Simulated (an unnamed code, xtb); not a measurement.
One start relaxed at several levels (xtb for GFN2-xTB, else the unnamed code in def2-TZVP; the unnamed code runs restricted): C2H9FSi2 (intended: SMILES CC(F)([SiH3])[SiH3]), all coordinates scaled by 0.85.

```xyz
14

C      1.2263    -0.2121     0.4843
C      0.1159    -0.3745    -0.1684
F      0.1567    -1.3886    -0.7610
Si    -1.1203    -0.4160     0.8357
Si    -0.1017     0.8165    -1.2038
H      1.9567    -0.1993    -0.1143
H      1.2165     0.5987     0.9694
H      1.3559    -0.9263     1.0886
H     -2.1775    -0.5858     0.1907
H     -1.1844     0.6617     1.4656
H     -0.9702    -1.3597     1.6412
H     -1.1678     0.6361    -1.8310
H      0.8532     0.8467    -2.0096
H     -0.1592     1.9024    -0.5871
```
Charge 0, spin multiplicity 1.

Bonds are judged by distance (1.2 times the sum of covalent radii, 1.32 for bridging hydrogen, 1.5 where pieces are held stiffly; atoms across a flat four-ring of two O, N, S or halogen bridges, and doubly bridged s-block atoms, are not joined).

| level | first stationary point | lowering from it (kcal/mol) | final structure | point group | C–C bonds (Å) | C–F bonds (Å) | C–Si bonds (Å) | lowest mode (cm⁻¹) | rough cost (core-s, shared machine) |
|---|---|---|---|---|---|---|---|---|---|
| GFN2-xTB | minimum | 0.0 | same bonds | Cs | 1.522 | 1.423 | 1.923 | 105 | - |
| PBE | minimum | 0.0 | same bonds | Cs | 1.525 | 1.447 | 1.915 | 96 | 400 |
| PBE0 | minimum | 0.0 | same bonds | Cs | ___ | ___ | ___ | 97 | 1000 |

Question: Estimate the withheld PBE0 entries.

Answer: 
- PBE0, C–C bonds (Å): 1.517
- PBE0, C–F bonds (Å): 1.422
- PBE0, C–Si bonds (Å): 1.903

GFN2-xTB: Another start of this set ends 33.3 kcal/mol lower at this level (C[Si](C)(F)[SiH3]; Cs).
PBE: Another start of this set ends 70.4 kcal/mol lower at this level (C[Si](C)(F)[SiH3]; Cs).
PBE0: Another start of this set ends 72.2 kcal/mol lower at this level (C[Si](C)(F)[SiH3]; Cs).
